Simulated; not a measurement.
An input meant for AlAsH6⁺, that is Al(AsH3)H3 with one electron fewer (charge 1, doublet).

```yaml
crystal:
  periodic: [false, false, false]
  atoms:
    - {symbol: Al, position_ang: [-0.004478, 0.010505, -1.521968]}
    - {symbol: As, position_ang: [0.003582, -0.008741, 1.093666]}
    - {symbol: H, position_ang: [0.735698, 1.067198, 1.853458]}
    - {symbol: H, position_ang: [0.575564, -1.184921, 1.842200]}
    - {symbol: H, position_ang: [-1.294688, 0.079880, 1.853315]}
    - {symbol: H, position_ang: [1.578210, -0.054188, -1.713020]}
    - {symbol: H, position_ang: [-0.739786, 1.416327, -1.692280]}
    - {symbol: H, position_ang: [-0.854102, -1.326062, -1.715362]}
basis:
  gaussian: {orbitals: cc-pVDZ}
total_charge: 1
magnetization: {spin_polarized: true, initial_magnetization: 1}
hamiltonian: {xc: {name: HF}}
correlation: {method: mp2, frozen_orbitals: {Al: 0}}
scf: {omitted_lower_state_checks: [starts]}
output: {forces: true}
```

```sh
$ dft run in.yaml --threads 4 --pin off --events-out ev --progress --plain --max-ram 3916MiB
```

Problem. Predict how the program answers.

Solution. The program refused the input. Frozen orbitals are typed for one element alone, and the program wants a count for each (the count typed has to fit that element's core, too).
```
Functional definition: HF
Error: "frozen_orbitals" has no count for As
```

Timing: the run behind this (8 atoms in its input) lasted 0.1 s of wall time on 4 threads of Intel Xeon at 2.5 GHz. The host was shared, so the time is rough. The program was a development build.
